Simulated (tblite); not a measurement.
Parent: `[CH2:1]=[CH:2][S:3][SiH2:4][SH:5]` with C1–C2–S3–Si4 -166°, C2–S3–Si4–S5 -178°, S3–Si4–S5–H 4°, C2H6S2Si.

Structures optimised with GFN2-xTB, isolated species. One conformer each, not checked by frequencies here.

```csv
coordinate of the parent,value
C1=C2,1.320 Å
C2–S3,1.761 Å
S3–Si4,2.148 Å
Si4–S5,2.136 Å
C1–C2–S3,122.6°
C2–S3–Si4,99.8°
S3–Si4–S5,106.8°
```

**Question.** How does the shared frame change in `[CH2:1]=[CH:2][S:3][Si@@H:4]([SH:5])[N:6]([CH3:7])[CH3:8]` with C1–C2–S3–Si4 6°, C2–S3–Si4–S5 55°, S3–Si4–S5–H 17°, S3–Si4–N6–C7 40°, C4H11NS2Si? Atoms pair as C1 = C1, C2 = C2, S3 = S3, Si4 = Si4, S5 = S5 (parent first).

**Answer.** 
| parent | relative | value in the relative | change |
| --- | --- | --- | --- |
| C1=C2 | C1=C2 | 1.321 Å | +0.001 |
| C2–S3 | C2–S3 | 1.755 Å | -0.006 |
| S3–Si4 | S3–Si4 | 2.157 Å | +0.009 |
| Si4–S5 | Si4–S5 | 2.155 Å | +0.019 |
| C1–C2–S3 | C1–C2–S3 | 128.5° | +5.9 |
| C2–S3–Si4 | C2–S3–Si4 | 106.3° | +6.5 |
| S3–Si4–S5 | S3–Si4–S5 | 113.0° | +6.2 |

Of the parent's bonds, Si4–S5 changes most (+0.019 Å). Bonds of the relative outside the shared frame: Si4–N6 1.706, N6–C7 1.445, N6–C8 1.444 Å. Point group C1 → C1.

**Question.** How does the shared frame change in `[CH2:1]=[CH:2][S:3][Si@@H:4]([SH:5])[CH2:6][C:7]([F:8])([F:9])[F:10]` with C1–C2–S3–Si4 161°, C2–S3–Si4–S5 43°, S3–Si4–S5–H 165°, S3–Si4–C6–C7 158°, C4H7F3S2Si? Atoms pair as C1 = C1, C2 = C2, S3 = S3, Si4 = Si4, S5 = S5 (parent first).

**Answer.** 
```tsv
parent	relative	value in the relative	change
C1=C2	C1=C2	1.319 Å	-0.001
C2–S3	C2–S3	1.767 Å	+0.006
S3–Si4	S3–Si4	2.140 Å	-0.008
Si4–S5	Si4–S5	2.149 Å	+0.013
C1–C2–S3	C1–C2–S3	122.2°	-0.4
C2–S3–Si4	C2–S3–Si4	101.2°	+1.4
S3–Si4–S5	S3–Si4–S5	109.3°	+2.5
```

Of the parent's bonds, Si4–S5 changes most (+0.013 Å). Bonds of the relative outside the shared frame: Si4–C6 1.904, C6–C7 1.493, C7–F8 1.343, C7–F9 1.351, C7–F10 1.340 Å. Point group C1 → C1.

All values are computed, not measured.

Cost: 3 timed runs behind this (GFN2-xTB geometry optimisation; inputs of 11 to 19 atoms) needed 1.2 to 2.9 s of wall time each, on one thread of Arm Neoverse N1. The hosts were shared with other jobs, which can slow a run.
